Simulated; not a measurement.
Reactions of `NC[SiH2]F`.

Isolated molecules relaxed with PBE0-D4/def2-TZVP; ΔE leaves out vibrations. CCSD(T)/CBS is the MP2 limit (def2-TZVPP, def2-QZVPP) plus CCSD(T) − MP2 in def2-TZVPP, frozen cores. This one scheme is used for every species. DFT in def2-TZVPP. Triplets are unrestricted, without spin–orbit coupling. One conformer a species, not always the lowest.

```
                                                   reaction  PBE-D4 (kJ/mol)  CCSD(T)/CBS(def2) (kJ/mol)
                      `NC[SiH2]F` + PH₃ → `NC[SiH2]P` + H–F               97                         112
                      `NC[SiH2]F` + H₂S → `NC[SiH2]S` + H–F               63                          73
               `NC[SiH2]F` → `[CH2]` (triplet) + `N[SiH2]F`              329                         314
       `NC[SiH2]F` + `CC1(F)BO1` → `C[SiH](F)CN` + `FC1BO1`              -27                         -25
                   `NC[SiH2]F` + CH₃OH → `CO[SiH2]CN` + H–F               40                          39
                                  `NC[SiH2]F` → `N[SiH2]CF`               98                         109
                            `NC[SiH2]F` → CH₃NH₂ + `F[SiH]`              193                         197
                  `NC[SiH2]F` + `NCN` → `NCNCN` + `F[SiH3]`               41                          40
                 `NC[SiH2]F` + CH₃OH → `CO[SiH2]F` + CH₃NH₂             -109                        -121
`NC[SiH2]F` + `CO[SiH](O)F` → `CO[SiH](F)O[SiH2]F` + CH₃NH₂             -120                        -136
```

Largest T1 diagnostic: 0.016, for `FC1BO1`.

Wall-clock times of runs on species here (2 to 14 atoms): PBE-D4/def2-TZVPP single point (22 runs), 0.2 to 6.5 s each on 2 to 4 threads, plus one NVIDIA H100 GPU for one of the runs; PBE0-D4/def2-TZVP vibrational analysis (17 runs), 1.2 s to 3.4 min each on 2 to 4 threads. They ran on various AMD EPYC and Arm Neoverse processors (where recorded). Some hosts and some GPUs were shared, so the times are rough. The program was a development build.
